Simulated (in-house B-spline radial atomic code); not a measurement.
**Removing one electron from the rutherfordium ion Rf²⁺**

Closed shell [Rn] 5f14 7s2. Computed with a B-spline radial code for spherical atoms: Koopmans values of Dirac-Hartree-Fock plus a diagonal self-energy, in second order or with its direct term screened (direct RPA, with the hole-particle interaction, or full time-dependent Hartree-Fock), linearised in energy; no-pair Dirac-Coulomb Hamiltonian, finite nucleus. Shifts add to the Koopmans value (the ΔSCF shift is orbital relaxation alone); the final value takes TDHF screening with Breit and QED.

Command:
```bash
python run_mb.py task.json out
```
Settings (nuclear radius in fm, box in bohr, cutoff in hartree):
```
basis_form          2
Z                   104
core_configuration  [Rn] 5f14 7s2
rms_radius          5.95324
mass_number         267
speed_of_light      137.036
box_radius          16.642
lmax                7
intervals           63
virtual_cutoff      43264.0
```

Run time, properties included: 65 s on 1 thread of Intel(R) Xeon(R) Platinum 8488C, on a shared host.

Energies in eV:

```tsv
subshell	Koopmans	ΔSCF shift	second order	direct RPA	hole-particle	TDHF	Breit + QED	final
7s1/2	22.363	-0.166	?	?	?	?	?	?
```

(1) What does the self-energy do to 7s1/2?

Results:

(1) It shifts the removal energy by 1.753 eV in second order, 0.899 with direct RPA, 0.965 with the hole-particle term and 1.159 with TDHF screening (quasi-particle weight 0.953); Breit and QED add -0.053 eV. The final value is 23.468 eV, against 23.84 ± 0.04 eV (NIST, tabulated theory).
